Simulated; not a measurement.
## Worked example: C2H6MgO → CH3Mg + CH3O

Species: C2H6MgO `C[O][Mg][CH3]`, singlet; CH3Mg `[CH3][Mg]`, doublet; CH3O `C[O]`, doublet. 

Shapes, held fixed at every level: PBE0-D4/def2-TZVP. Programs: an electronic-structure code. Electronic energies: no zero-point or thermal term.

At CCSD(T)/def2-TZVPP; 1 Eh = 2625.50 kJ/mol:

| species | energy (Eh) |
| --- | --- |
| C2H6MgO | -354.644635 |
| CH3Mg | -239.609326 |
| CH3O | -114.878609 |

Question: Work out ΔE of the reaction at this level.

Answer: 
1. Products less reactants: (-239.609326) + (-114.878609) − [(-354.644635)] = 0.156700 Eh = +411.4 kJ/mol.

Other levels give +278.0 (HF/def2-TZVPP) to +447.2 kJ/mol (MP2/def2-TZVPP). No measured value is set beside it here. Open shells run unrestricted unless RO is named. Correlated rows may include outer-core shells of Mg, which these sets cover unevenly.

Timing: 17 timed runs behind this (inputs of 5 to 10 atoms) took 1.2 s to 2.7 min of wall time each (median 9.5 s), on 2 threads (processor not recorded). The program was a development build.
